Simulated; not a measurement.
Coulomb parameter of the 6d shell of neutral bohrium in the model configuration [Rn] 5f14 6d3 7s2 7p2, as a second difference U = [E(n + 0.25) + E(n - 0.25) - 2 E(n)] / (0.25)^2 with all orbitals relaxed. "Bare": the charge of the atom changes with n. "Screened": the 7p shell takes up the change at fixed total charge, which measures U(6d,6d) + U(7p,7p) - 2 U(6d,7p). All-electron calculation, Dirac Kohn-Sham, PBE, spin-unpolarised, spherical densities, point nucleus; open shells are shared between the two j in proportion to 2j + 1. Program: a radial shooting solver on a logarithmic mesh with Libxc functionals.

| case | configuration | E - E(n) (eV) |
|---|---|---|
| start | [Rn] 5f14 6d3 7s2 7p2 | 0.000 |
| bare +0.25 | [Rn] 5f14 6d3.25 7s2 7p2 | -2.083 |
| bare -0.25 | [Rn] 5f14 6d2.75 7s2 7p2 | 2.582 |
| screened +0.25 | [Rn] 5f14 6d3.25 7s2 7p1.75 | -1.447 |
| screened -0.25 | [Rn] 5f14 6d2.75 7s2 7p2.25 | 1.539 |

U(bare) = 7.983 eV, U(screened by 7p) = 1.485 eV. The step up makes a negative ion, whose loosely bound charge lowers the bare value.

Time and hardware: 5 timed runs behind this needed 0.24 to 0.25 s of wall time each (median 0.25 s), on one thread (processor not recorded).
